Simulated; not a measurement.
The actinium ion Ac2+, configuration [Hg] 6p4 7s1 6d2 (not the ground configuration).

Calculated with a radial shooting solver on a logarithmic mesh with Libxc functionals: Dirac Kohn-Sham, LDA (Slater exchange, Perdew-Wang correlation), spin-unpolarised, spherical densities, finite nucleus; open shells fill j = l - 1/2 first; Fermi nuclear charge, rms radius 5.6697 fm.

Energy parts (eV):
total: -700921.27
kinetic: 842854.22
electron-nucleus: -1793807.69
Hartree: 261908.46
exchange-correlation: -11876.26

Orbitals (lengths in bohr, moments of r in powers of bohr):
| orbital | occ. | eigenvalue (eV) | <r^2> | <r> | <1/r> |
|---|---|---|---|---|---|
| 1s1/2 | 2 | -106697.0 | 0.0002878 | 0.01434 | 115.5 |
| 2s1/2 | 2 | -19695.58 | 0.004262 | 0.05949 | 29.01 |
| 2p1/2 | 2 | -18993.21 | 0.002953 | 0.04834 | 28.99 |
| 2p3/2 | 4 | -15747.09 | 0.004122 | 0.05816 | 21.93 |
| 3s1/2 | 2 | -4924.686 | 0.02756 | 0.1548 | 10.59 |
| 3p1/2 | 2 | -4601.254 | 0.02481 | 0.1456 | 10.51 |
| 3p3/2 | 4 | -3860.209 | 0.03099 | 0.1633 | 8.645 |
| 3d3/2 | 4 | -3333.585 | 0.02336 | 0.1411 | 8.551 |
| 3d5/2 | 6 | -3180.544 | 0.02501 | 0.1464 | 8.162 |
| 4s1/2 | 2 | -1236.823 | 0.1290 | 0.3379 | 4.533 |
| 4p1/2 | 2 | -1091.982 | 0.1291 | 0.3367 | 4.428 |
| 4p3/2 | 4 | -901.8826 | 0.1578 | 0.3727 | 3.782 |
| 4d3/2 | 4 | -667.1263 | 0.1589 | 0.3711 | 3.600 |
| 4d5/2 | 6 | -631.8653 | 0.1682 | 0.3821 | 3.463 |
| 4f5/2 | 6 | -323.9001 | 0.1666 | 0.3761 | 3.181 |
| 4f7/2 | 8 | -315.0169 | 0.1714 | 0.3817 | 3.129 |
| 5s1/2 | 2 | -280.4484 | 0.5710 | 0.7145 | 1.985 |
| 5p1/2 | 2 | -225.6476 | 0.6270 | 0.7470 | 1.873 |
| 5p3/2 | 4 | -182.6565 | 0.7690 | 0.8275 | 1.636 |
| 5d3/2 | 4 | -102.3841 | 1.010 | 0.9426 | 1.407 |
| 5d5/2 | 6 | -96.1450 | 1.074 | 0.9719 | 1.357 |
| 6s1/2 | 2 | -58.2486 | 2.769 | 1.576 | 0.8413 |
| 6p1/2 | 2 | -42.4976 | 3.452 | 1.755 | 0.7478 |
| 6p3/2 | 2 | -35.0912 | 4.321 | 1.964 | 0.6569 |
| 6d3/2 | 2 | -16.7136 | 8.294 | 2.706 | 0.4698 |
| 6d5/2 | 0 | -16.0372 | 8.833 | 2.793 | 0.4538 |
| 7s1/2 | 1 | -16.0706 | 13.92 | 3.543 | 0.3598 |

The highest occupied level is 7s1/2 at -16.071 eV. The electron density at the nucleus is 4.825e+06 e/bohr^3. The density falls to 0.001 e/bohr^3 at r = 4.73 bohr. Summed over all electrons, <r^2> = 73.21 bohr^2, which gives a Langevin (diamagnetic) susceptibility term of -58 x 10^-6 cm^3/mol.

Time and hardware: the calculation behind this took 0.18 s of wall time on one thread (processor not recorded).
